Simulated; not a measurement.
Born–Oppenheimer molecular dynamics of CH₁₀GeSi (13 atoms, charge 0, multiplicity 1). It starts at the highest image of a converged band. Of that band: Neighbouring images differ by up to 2.9 eV, so the band resolves the path poorly. A vibrational analysis at the climbing image gives one clearly imaginary mode, 1566i cm⁻¹: a first-order saddle point.

The calculation used RKS PBE0-D4/def2-SVP.

| Property | Result |
| --- | --- |
| ensemble | NVE (velocity Verlet) |
| time step | 0.5 fs |
| steps asked | 200 |
| starting velocities drawn for | 300 K |
| seed | 3990 |

Frames 0.5 fs apart, positions in Å.

Velocities at 55 fs (Å/ps):

```
Ge 3.34 -6.59 -7.88
C -8.56 8.68 42.47
H 30.23 -1.79 40.51
H -9.29 16.03 23.89
H -16.12 -36.27 82.87
H -36.35 -21.21 9.34
H -14.27 -8.13 -34.62
H 6.06 56.33 -16.15
Si -1.54 11.34 -4.56
H 3.27 11.19 -14.39
H -30.52 14.46 16.12
H -9.13 0.54 8.57
H -19.56 24.70 72.51
```

```xyz
13
Properties=species:S:1:pos:R:3 time_fs=55 energy_less_start_eV=-2.851 T=2306
Ge 0.319 -0.326 -0.198
C -0.554 0.343 3.977
H -0.950 1.290 3.526
H -0.033 0.743 4.882
H 0.125 -0.126 3.326
H 0.755 0.756 0.801
H -1.087 -0.758 0.397
H 0.054 -0.137 -1.699
Si 1.020 -2.179 0.715
H -0.117 -3.041 1.145
H 2.042 -3.080 0.174
H 1.664 -1.674 1.996
H -1.340 -0.311 4.240
13
Properties=species:S:1:pos:R:3 time_fs=55.5 energy_less_start_eV=-2.822 T=2286
Ge 0.320 -0.329 -0.202
C -0.559 0.348 3.998
H -0.934 1.288 3.546
H -0.038 0.750 4.893
H 0.119 -0.144 3.366
H 0.737 0.746 0.805
H -1.094 -0.761 0.379
H 0.058 -0.108 -1.706
Si 1.019 -2.174 0.713
H -0.116 -3.035 1.138
H 2.028 -3.073 0.182
H 1.659 -1.674 2.000
H -1.351 -0.299 4.277
13
Properties=species:S:1:pos:R:3 time_fs=56 energy_less_start_eV=-2.799 T=2269
Ge 0.322 -0.332 -0.206
C -0.563 0.353 4.020
H -0.920 1.285 3.565
H -0.043 0.756 4.905
H 0.115 -0.165 3.404
H 0.719 0.737 0.808
H -1.101 -0.763 0.361
H 0.062 -0.079 -1.714
Si 1.019 -2.168 0.711
H -0.115 -3.030 1.130
H 2.014 -3.067 0.188
H 1.654 -1.674 2.004
H -1.365 -0.290 4.314
13
Properties=species:S:1:pos:R:3 time_fs=56.5 energy_less_start_eV=-2.775 T=2252
Ge 0.323 -0.336 -0.210
C -0.567 0.358 4.042
H -0.906 1.281 3.583
H -0.048 0.760 4.916
H 0.114 -0.188 3.438
H 0.702 0.730 0.810
H -1.107 -0.763 0.342
H 0.067 -0.050 -1.720
Si 1.018 -2.163 0.709
H -0.114 -3.025 1.123
H 2.003 -3.063 0.192
H 1.648 -1.675 2.007
H -1.381 -0.282 4.353
13
Properties=species:S:1:pos:R:3 time_fs=57 energy_less_start_eV=-2.746 T=2231
Ge 0.325 -0.339 -0.214
C -0.572 0.364 4.064
H -0.893 1.277 3.599
H -0.052 0.764 4.929
H 0.115 -0.212 3.471
H 0.685 0.723 0.810
H -1.114 -0.762 0.322
H 0.073 -0.020 -1.725
Si 1.018 -2.158 0.707
H -0.114 -3.019 1.115
H 1.994 -3.060 0.195
H 1.641 -1.675 2.009
H -1.398 -0.274 4.392
13
Properties=species:S:1:pos:R:3 time_fs=57.5 energy_less_start_eV=-2.710 T=2206
Ge 0.326 -0.342 -0.218
C -0.576 0.370 4.086
H -0.881 1.275 3.613
H -0.055 0.767 4.943
H 0.117 -0.237 3.502
H 0.669 0.719 0.810
H -1.119 -0.759 0.301
H 0.081 0.010 -1.729
Si 1.018 -2.154 0.706
H -0.115 -3.015 1.107
H 1.988 -3.059 0.195
H 1.634 -1.676 2.011
H -1.416 -0.266 4.430
13
Properties=species:S:1:pos:R:3 time_fs=58 energy_less_start_eV=-2.673 T=2181
Ge 0.327 -0.345 -0.222
C -0.580 0.376 4.109
H -0.871 1.273 3.625
H -0.057 0.769 4.959
H 0.119 -0.261 3.533
H 0.653 0.715 0.810
H -1.125 -0.755 0.279
H 0.089 0.040 -1.731
Si 1.017 -2.149 0.705
H -0.117 -3.010 1.098
H 1.984 -3.061 0.194
H 1.627 -1.676 2.012
H -1.433 -0.257 4.468
13
Properties=species:S:1:pos:R:3 time_fs=58.5 energy_less_start_eV=-2.643 T=2160
Ge 0.328 -0.347 -0.226
C -0.585 0.381 4.131
H -0.863 1.274 3.633
H -0.057 0.771 4.978
H 0.121 -0.285 3.563
H 0.638 0.714 0.808
H -1.129 -0.750 0.257
H 0.099 0.069 -1.731
Si 1.017 -2.144 0.704
H -0.119 -3.006 1.090
H 1.983 -3.064 0.190
H 1.619 -1.677 2.013
H -1.449 -0.246 4.506
13
Properties=species:S:1:pos:R:3 time_fs=59 energy_less_start_eV=-2.625 T=2147
Ge 0.329 -0.350 -0.231
C -0.589 0.386 4.154
H -0.857 1.277 3.638
H -0.056 0.773 5.000
H 0.121 -0.307 3.594
H 0.624 0.714 0.807
H -1.134 -0.744 0.234
H 0.109 0.099 -1.729
Si 1.017 -2.140 0.703
H -0.122 -3.002 1.082
H 1.985 -3.069 0.185
H 1.611 -1.678 2.013
H -1.464 -0.234 4.542
13
Properties=species:S:1:pos:R:3 time_fs=59.5 energy_less_start_eV=-2.622 T=2145
Ge 0.330 -0.353 -0.235
C -0.593 0.390 4.176
H -0.853 1.281 3.640
H -0.054 0.775 5.024
H 0.119 -0.326 3.625
H 0.611 0.716 0.805
H -1.138 -0.736 0.210
H 0.121 0.127 -1.726
Si 1.017 -2.136 0.702
H -0.126 -2.998 1.073
H 1.988 -3.075 0.178
H 1.602 -1.678 2.013
H -1.476 -0.220 4.576
13
Properties=species:S:1:pos:R:3 time_fs=60 energy_less_start_eV=-2.631 T=2151
Ge 0.331 -0.356 -0.239
C -0.597 0.394 4.199
H -0.849 1.286 3.640
H -0.050 0.777 5.050
H 0.115 -0.343 3.658
H 0.598 0.719 0.803
H -1.142 -0.728 0.185
H 0.134 0.155 -1.720
Si 1.018 -2.133 0.702
H -0.131 -2.995 1.065
H 1.994 -3.083 0.169
H 1.593 -1.679 2.012
H -1.487 -0.203 4.609
13
Properties=species:S:1:pos:R:3 time_fs=60.5 energy_less_start_eV=-2.646 T=2162
Ge 0.332 -0.358 -0.244
C -0.601 0.398 4.222
H -0.847 1.291 3.638
H -0.045 0.779 5.077
H 0.108 -0.357 3.692
H 0.585 0.724 0.800
H -1.145 -0.718 0.160
H 0.149 0.182 -1.714
Si 1.018 -2.129 0.702
H -0.137 -2.992 1.057
H 2.001 -3.090 0.160
H 1.585 -1.679 2.012
H -1.495 -0.184 4.640
```

Of the whole run (100 fs, mean temperature of the second half 2399 K): The conserved energy stayed within 0.2 meV per atom of its start (net change 0.016 meV per atom), so the integration is sound. The kinetic energy rose, since the run started high on the potential surface and went downhill. It ends in pieces (CH4 + GeH6Si), so much of that is their flight and rotation, not heat. A run of 0.1 ps of so small a system gives no equilibrium averages. The orbitals stay closed-shell, which can raise the energy where a bond breaks towards radicals; this wasn't checked here.

The run took 5.1 min on 4 threads of Arm Neoverse V1, with other jobs on the host, peak memory 0.28 GiB.
